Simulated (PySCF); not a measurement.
Run record: excited-state job, `s1cc(cc1)Br`.

Method: TDDFT CAM-B3LYP/def2-SVPD, vertical, gas phase, core orbitals frozen in the response (PySCF 2.14.0, density-fitted response routines). Geometry: GFN2-xTB. The input is one job of a driver script: a line of settings, then coordinates in Å.

Input:
```
{"job": {"kind": "uv", "xc": "CAM-B3LYP", "basis": "def2-SVPD", "nstates": 8, "ntriplets": 3}, "charge": 0, "multiplicity": 1}
Br     2.397264    -1.325949    -0.395748
C      0.833473    -0.300002    -0.112624
C     -0.465239    -0.862585    -0.120222
C     -1.414596     0.076998     0.108086
S     -0.743823     1.644975     0.332835
C      0.847659     1.038591     0.118379
H     -0.658200    -1.905756    -0.288736
H     -2.476577    -0.053845     0.159341
H      1.693600     1.693566     0.173511
```

**Question.** Give the output.

**Answer.** 
```
coarse grid: 41784 points
cycle   1  E = -3126.0443099833  dE =  1.499e-01  |g| = 2.730e-01  |ddm| = 5.694e+00
cycle   2  E = -3126.0571160106  dE = -1.281e-02  |g| = 2.021e-01  |ddm| = 1.192e+00
cycle   3  E = -3126.0658361694  dE = -8.720e-03  |g| = 5.609e-02  |ddm| = 4.393e-01
cycle   4  E = -3126.0665730510  dE = -7.369e-04  |g| = 2.178e-02  |ddm| = 1.493e-01
cycle   5  E = -3126.0666741695  dE = -1.011e-04  |g| = 8.519e-03  |ddm| = 6.431e-02
cycle   6  E = -3126.0666944300  dE = -2.026e-05  |g| = 1.177e-03  |ddm| = 1.790e-02
cycle   7  E = -3126.0666949596  dE = -5.297e-07  |g| = 4.213e-04  |ddm| = 3.571e-03
final grid: 85768 points
cycle   8  E = -3126.0666754528  dE = -4.121e-08  |g| = 4.013e-04  |ddm| = 4.267e-03
cycle   9  E = -3126.0666754449  dE =  7.955e-09  |g| = 4.547e-04  |ddm| = 1.422e-03
cycle  10  E = -3126.0666754901  dE = -4.518e-08  |g| = 4.690e-05  |ddm| = 7.011e-04
cycle  11  E = -3126.0666754908  dE = -6.812e-10  |g| = 2.044e-05  |ddm| = 1.079e-04
converged SCF energy = -3126.0666754908

Static polarisability (au): isotropic 83.557, principal 55.611 80.997 114.063

Singlet excitations
state   eV       nm        f      main configurations
  1   5.4338    228.2   0.00002   H->L+1 0.86
  2   5.5912    221.7   0.09007   H->L 0.92
  3   5.9576    208.1   0.07775   H-1->L 0.87
  4   6.2261    199.1   0.00035   H-1->L+1 0.65, H-1->L+2 0.11
  5   6.3208    196.2   0.00010   H->L+2 0.68, H-1->L+1 0.10
  6   6.6173    187.4   0.00145   H-2->L+1 0.79
  7   6.7749    183.0   0.00803   H->L+3 0.36, H-1->L+2 0.33
  8   6.8555    180.9   0.02630   H->L+3 0.38, H-1->L+2 0.34

Triplet excitations (Tamm-Dancoff, eV): 3.7746 4.5052 4.9658
```

The SCF starts on a coarse grid where the log names one; the energy can jump when the final grid takes over, and dE then counts from the start density on the new grid. H and L stand for HOMO and LUMO; the number after each pair is its weight.

**Question.** Give the mean polarisability as a volume in Å³, and the ratio of the largest to the smallest principal value.

**Answer.** 83.557 au × 0.148185 = 12.38 Å³; 114.063/55.611 = 2.05.

**Question.** How does the lowest singlet excitation compare with the HOMO–LUMO gap?

**Answer.** HOMO -8.22 eV and LUMO 0.25 eV give a gap of 8.47 eV; S1 at 5.43 eV lies 3.04 eV below it.

Main results: HOMO -8.22 eV, LUMO 0.25 eV; lowest singlet 5.43 eV; lowest triplet 3.77 eV (Tamm–Dancoff); mean polarisability 83.6 au.

 Relativistic effects, spin–orbit coupling among them, are left out although an element past zinc is present.

**Question.** How long does this job take on one thread of an Arm Neoverse V1, shared host?

**Answer.** About 29 s.
Labels such as C1 count atoms from 1, the log's own numbers from 0.
